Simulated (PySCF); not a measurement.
# Quadrupole couplings in In(SMe2)H3, C₂H₉InS

Geometry (Å), atoms numbered from 1 in this order:
```xyz
13

In    0.477    0.733   -2.031
S     0.425    0.631    0.719
C     0.963   -1.075    0.958
C    -1.354    0.451    0.958
H     0.464   -1.741    0.239
H     0.759   -1.392    1.990
H     2.046   -1.096    0.779
H    -1.770   -0.271    0.240
H    -1.566    0.138    1.990
H    -1.802    1.438    0.780
H     2.201    0.671   -2.245
H    -0.390    2.228   -2.216
H    -0.421   -0.767   -2.138
```

Method: field gradients with picture change at PBE0/pcSseg-1 (x2c-TZVPall-2c with s functions decontracted on In, pcSseg-1 with s functions decontracted on S), 2c X2C, spin–orbit coupling included (SNSO), isolated molecule, Gaussian nuclear model, structure from PBE0-D3(BJ)/def2-SVP; PySCF integrals, density fitting.

Quadrupole moments (barn): 115In 0.77, 33S -0.0678.

**Question.** Give Vzz, the asymmetry η and eQq/h.

**Answer.** 
```
nucleus  atoms  Vzz (au)     η  eQq/h (MHz)
  115In    In1     5.279  0.06        955.0
    33S     S2    -2.459  0.71         39.2
```

**Question.** What do the heavy atoms' gradients become without picture change?

**Answer.** 
```json
{"atoms": "In1", "with picture change": "5.279", "without": "5.789"}
```

Vzz in au. Without picture change the untransformed operator acts on decoupled orbitals, whose amplitude near the nucleus is too large.

Time and hardware: the PySCF run behind this (13 atoms in its input) took 2.8 min of wall time on one thread of Arm Neoverse V1, with a peak memory of 1.4 GiB. The host was shared with other jobs.
